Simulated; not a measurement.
Reactions of H9NOSi3, SMILES `[SiH3]N[SiH2]O[SiH3]`.

Program: an electronic-structure code. Geometries: PBE0-D4/def2-TZVP. ΔE: electronic, gas phase. CCSD(T)/CBS is the MP2 limit (def2-TZVPP, def2-QZVPP) plus CCSD(T) − MP2 in def2-TZVPP, frozen cores. This one scheme is used for every species. Functionals use def2-TZVPP. B3LYP here is the variant with VWN-RPA as its local correlation; programs differ in this. def2 core potentials past Kr. For As, In outer-core shells are correlated without core-valence functions, which leaves a few kJ/mol of doubt a bond. Scalar relativity is left out up to krypton. One conformer a species, not always the lowest.

```tsv
reaction	PBE0-D4 (kJ/mol)	ωB97X-V (kJ/mol)	PBE-D4 (kJ/mol)	B3LYP-D4 (kJ/mol)	CCSD(T)/CBS(def2) (kJ/mol)
`[SiH3]N[SiH2]O[SiH3]` + `OB(Cl)Cl` → `[SiH3]OB(Cl)Cl` + `O[SiH2]N[SiH3]`	19	18	18	19	17
`[SiH3]N[SiH2]O[SiH3]` + `N[Si](N)(O)O` → `O[SiH2]N[SiH3]` + `N[Si](N)(O)O[SiH3]`	0	-1	-1	0	-1
`[SiH3]N[SiH2]O[SiH3]` + `CC=N` → `C/C=N\[SiH3]` + `N[SiH2]O[SiH3]`	23	25	20	22	27
`[SiH3]N[SiH2]O[SiH3]` + `NC=O` → `O=CN[SiH3]` + `N[SiH2]O[SiH3]`	8	5	7	8	4
`[SiH3]N[SiH2]O[SiH3]` + `NB(F)F` → `N[SiH2]O[SiH3]` + `FB(F)N[SiH3]`	14	12	14	14	12
`[SiH3]N[SiH2]O[SiH3]` + `N[AsH2]` → `[SiH3]N[AsH2]` + `O[SiH2]N[SiH3]`	48	51	45	53	50
`[SiH3]N[SiH2]O[SiH3]` + CH₃OH → `CO[SiH2]O[SiH3]` + `N[SiH3]`	-30	-35	-30	-35	-33
`[SiH3]N[SiH2]O[SiH3]` + `O[Si](Cl)(Cl)Cl` → `[SiH3]N[SiH2]Cl` + `O[Si](Cl)(Cl)O[SiH3]`	-20	-21	-18	-21	-21
`[SiH3]N[SiH2]O[SiH3]` + `O=CO` → `O=CO[SiH3]` + `N[SiH2]O[SiH3]`	-17	-23	-17	-21	-24
`[SiH3]N[SiH2]O[SiH3]` + `[OH][In]([Cl])[O][SiH3]` → `[SiH3][O][In]([Cl])[O][SiH3]` + `O[SiH2]N[SiH3]`	7	6	9	8	5
```

Largest T1 diagnostic: 0.016, for `O=CO`.

Wall times of runs on species here (5 to 14 atoms): PBE-D4/def2-TZVPP single point (25 runs), 0.35 to 17 s each on 2 to 4 threads, plus one NVIDIA H100 GPU for 3 of the runs; PBE0-D4/def2-TZVP vibrational analysis (20 runs), 7 s to 4.5 min each on 2 to 4 threads. They ran on various AMD EPYC, Arm Neoverse and Intel Xeon processors (where recorded). Some hosts and some GPUs were shared with other jobs. The program was a development build.
